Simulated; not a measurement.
The numbers below are computed, except where a source is named.
Eu4+, 59 electrons, occupied as [Xe] 4f5.

Code: a radial shooting solver on a logarithmic mesh with Libxc functionals. Model: scalar-relativistic Kohn-Sham, SOGGA, spin-unpolarised, spherical densities, point nucleus.

Energy parts (eV):
| part | energy |
|---|---|
| total | -294882.67 |
| kinetic | 315944.97 |
| electron-nucleus | -715869.09 |
| Hartree | 111461.37 |
| exchange-correlation | -6419.91 |

Orbitals (lengths in bohr, moments of r in powers of bohr; <r^-3> diverges for s and p1/2; r(max) is where P^2 peaks; r(90%) holds 90 % of the orbital's charge):
| orbital | occ. | eigenvalue (eV) | <r> | r(90%) | r(max) | <r^-3> |
|---|---|---|---|---|---|---|
| 1s | 2 | -48402.54 | 0.02232 | 0.0404 | 0.01420 | - |
| 2s | 2 | -7993.041 | 0.09514 | 0.147 | 0.08058 | - |
| 2p | 6 | -7127.765 | 0.08391 | 0.137 | 0.06514 | 10770 |
| 3s | 2 | -1801.707 | 0.2497 | 0.366 | 0.2290 | - |
| 3p | 6 | -1532.482 | 0.2481 | 0.371 | 0.2246 | 2244 |
| 3d | 10 | -1172.347 | 0.2260 | 0.352 | 0.1838 | 303.6 |
| 4s | 2 | -400.0484 | 0.5644 | 0.810 | 0.5267 | - |
| 4p | 6 | -311.1219 | 0.5967 | 0.867 | 0.5494 | 502.6 |
| 4d | 10 | -187.1583 | 0.6475 | 0.971 | 0.5709 | 57.11 |
| 4f | 5 | -52.7053 | 0.8228 | 1.37 | 0.5761 | 8.076 |
| 5s | 2 | -89.0676 | 1.317 | 1.88 | 1.203 | - |
| 5p | 6 | -65.9905 | 1.495 | 2.15 | 1.344 | 79.66 |

The highest occupied level is 4f at -52.705 eV. Summed over all electrons, <r^2> = 32.44 bohr^2, which gives a Langevin (diamagnetic) susceptibility term of -25.7 x 10^-6 cm^3/mol.

Cost: the run behind this needed 0.1 s of wall time on one thread (processor not recorded).
